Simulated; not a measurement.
Question: Coherent X-ray form factor from a spherical all-electron density. Method: scalar-relativistic Kohn-Sham, r2SCAN, spin-polarised, spherical densities, finite nucleus; meta-GGA in the generalised Kohn-Sham scheme; Fermi nuclear charge, rms radius of each element as measured or else 0.836 A^(1/3) + 0.57 fm; computed with a radial shooting solver on a logarithmic mesh with Libxc functionals.

sin(theta)/lambda (1/angstrom),f0 (electrons)
0.05,87.442
0.1,83.682
0.15,79.257
0.2,74.926
0.25,70.831
0.3,66.987
0.4,60.131
0.5,54.275
0.6,49.164
0.8,40.745
1,34.351
1.25,28.211
1.5,23.378
2,17.043

The species is in the configuration that NIST lists as its ground one. Which atom or ion scatters so?

Answer: The thorium ion Th+, [Rn] 6d1 7s2. Extrapolating in s^2 from the first two rows gives f0(0) = 88.7, near the electron count 89; among species with that count, the fall with angle is slower the higher Z, and the table is that of Z = 90; from so few rows the species is fixed only to a neighbour or two.

Cost: the run behind this took 0.25 s of wall time on one thread (processor not recorded).
